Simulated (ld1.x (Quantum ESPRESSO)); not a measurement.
# Configuration tests for polonium (TM)

| Property | Result |
| --- | --- |
| Element | polonium |
| Generator | ld1.x (Quantum ESPRESSO) 7.5 |
| Type | norm-conserving Troullier–Martins (Kleinman–Bylander form) |
| Functional | PBE |
| Relativity | fully relativistic |
| Frozen core | [Xe] 4f14 5d10 |
| Valence charge | 6 |
| Reference configuration | 6s2 6p2 (charge +2) |
| Partial waves | 6p (bound): rc 2.35 bohr; 6s (bound): rc 1.45 bohr |
| Local potential | the s channel |
| Core correction | a·sin(br)/r model core inside 0.65 bohr |

Open shells are filled in proportion to 2j + 1 (rel_dist='average').

Energies are relative to the spin-unpolarised reference configuration 6s2 6p2; without spin polarisation the order of configurations can differ from experiment.

```tsv
valence configuration	charge	ΔE all-electron (eV)	error AE − PS (meV)
6s2 6p4	0	-26.583	-37
6s2 6p3	+1	-17.197	-15
6s2 6p1	+3	25.748	-30
6s1 6p5	0	-15.413	-38
6s2 6p0	+4	60.631	-158
6s1 6p4	+1	-5.332	-30
6s2 6p4.3	-0.3	-28.020	-41
```

Note: ghost state, extra bound levels that the all-electron valence spectrum of the same l lacks: d at -13.4 eV. A true bound ghost makes a file unfit for plane-wave use.

The calculation behind this needed 1.9 s (wall time) on one thread (processor not recorded).
